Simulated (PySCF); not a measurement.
Isomers of C3H6S. All species are isolated molecules in the gas phase. One relaxed conformer stands for each flexible species; it need not be the lowest. Strings in code marks are SMILES.

The numbers are results of PBE0-D3(BJ)/def2-TZVP run with PySCF, not measurements. All candidates: neutral, multiplicity 1. Excitations are Tamm–Dancoff values on a coarser integration grid. The basis has no diffuse functions, so Rydberg states are missing or too high.

```json
{
  "T1 excitation (TDA)": "3.92 eV",
  "S1 excitation (TDA)": "5.24 eV",
  "HOMO": "-6.43 eV"
}
```

Q: Name which member has these values.
(A) `C=C(C)S` (C–C–S–H torsion 0°)
(B) `CCC=S` (C–C–C–S torsion 120°)
(C) `C=CCS` (C–C–C–S torsion -119°, C–C–S–H torsion 57°)
(D) `C/C=C\S` (C–C–S–H torsion 0°)

A: A, `C=C(C)S` (C–C–S–H torsion 0°). The others give `C=CCS` (C–C–C–S torsion -119°, C–C–S–H torsion 57°): 4.29 eV, 5.43 eV, -6.85 eV; `CCC=S` (C–C–C–S torsion 120°): 1.94 eV, 2.51 eV, -6.41 eV; `C/C=C\S` (C–C–S–H torsion 0°): 3.81 eV, 5.44 eV, -6.30 eV
